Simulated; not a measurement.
All-electron atom: Se I in [Ar] 3d10 4s2 4p2 5s2 (not the ground configuration). All-electron calculation, scalar-relativistic Kohn-Sham, PBE, spin-polarised, spherical densities, point nucleus; open shells are filled with parallel spins first. Program: a radial shooting solver on a logarithmic mesh with Libxc functionals.

Unscreened Slater integrals over Kohn-Sham orbitals (eV). They are taken over the spin-up orbitals.

| integral | value |
|---|---|
| F0(5s,5s) | 4.9128 |
| F0(5s,4p) | 6.1565 |
| G1(5s,4p) | 0.50854 |
| F0(5s,4s) | 6.2651 |
| G0(5s,4s) | 0.28361 |
| F0(5s,3d) | 6.6394 |
| G2(5s,3d) | 0.15320 |
| F0(4p,4p) | 12.142 |
| F2(4p,4p) | 6.3880 |
| F0(4p,4s) | 13.106 |
| G1(4p,4s) | 8.7110 |
| F0(4p,3d) | 15.775 |
| F2(4p,3d) | 3.2744 |
| G1(4p,3d) | 1.1449 |
| G3(4p,3d) | 1.0345 |
| F0(4s,4s) | 14.379 |
| F0(4s,3d) | 18.280 |
| G2(4s,3d) | 1.6562 |
| F0(3d,3d) | 39.737 |
| F2(3d,3d) | 18.845 |
| F4(3d,3d) | 11.818 |

Derived for the open shells (J is the average intra-shell exchange parameter used in DFT+U). 4p: J = F2/5 = 1.278 eV; in LS coupling 1D lies 6 F2/25 = 1.533 eV above 3P.

Timing: the calculation behind this needed 0.28 s of wall time on one thread (processor not recorded).
